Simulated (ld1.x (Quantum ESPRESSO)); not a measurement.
Building the ultrasoft potential for Ge (Z = 32) (PW91, scalar-relativistic).

* Element: Ge
* Generator: ld1.x (Quantum ESPRESSO) 7.5
* Type: ultrasoft
* Functional: PW91
* Relativity: scalar-relativistic
* Frozen core: [Ar]
* Valence charge: 14
* Reference configuration: 3d10 4s2 4p0 (charge +2)
* Partial waves: 4s (bound): rcut 1.55, rcutus 2.00 bohr; 4s channel at -1.3 Ry: rcut 1.55, rcutus 2.00 bohr; 4p (bound, empty): rcut 1.30, rcutus 1.45 bohr; 4p channel at 0.9 Ry: rcut 1.30, rcutus 1.45 bohr; 3d (bound): rcut 0.75, rcutus 0.85 bohr; 3d channel at -3 Ry: rcut 0.75, rcutus 0.85 bohr
* Local potential: all-electron potential smoothed inside 1.35 bohr (lloc = -1)
* Core correction: Bessel-smoothed model core inside 0.65 bohr
* Augmentation charge: built from norm-conserving waves at rcut, not smoothed further

All-electron outer shells of the reference configuration (PW91, scalar-relativistic, ld1.x):

```csv
shell,level (eV),outermost node (bohr),outermost maximum (bohr)
3p,-135.67,0.23,0.54
3d,-49.32,–,0.50
4s,-29.37,0.77,1.66
4p,-19.91,0.81,1.96
```

(1) Estimate the cutoffs (Ry, on a coarse ladder) from which the occupation-weighted sum of valence levels, in a spherical-Bessel basis at the reference potential, stays within 10 and 1 mRy of its value at 400 Ry.

(2) What does a ghost test show?

(3) Is the overlap operator S = 1 + Σ q|β⟩⟨β| positive definite (Bessel basis up to 400 Ry)?

(4) Which valence shell sets the plane-wave cutoff?

## Answers

(1) 230 Ry and over 300 Ry.

(2) Ghost state, extra bound levels that the all-electron valence spectrum of the same l lacks: p at -69.3 eV. A true bound ghost makes a file unfit for plane-wave use.

(3) Yes: its lowest eigenvalue is 0.30 (s channel).

(4) 3d: its level needs 230 Ry to come within 1 mRy, against 6 Ry for 4s.

Its largest configuration-test error is -339 meV (3d9 4s2 4p3). 4 of 7 tests not solved or not reliable. Not counted: 3d10 4s2 4p2 (solver errors, printed error -2194 eV); 3d10 4s2 4p2.3 (solver errors, printed error +16.9 eV); 3d10 4s2 4p1.5 (solver errors, printed error +6.6 eV); 1 more.

The run behind this took 2.9 s (wall time) on one thread (processor not recorded).
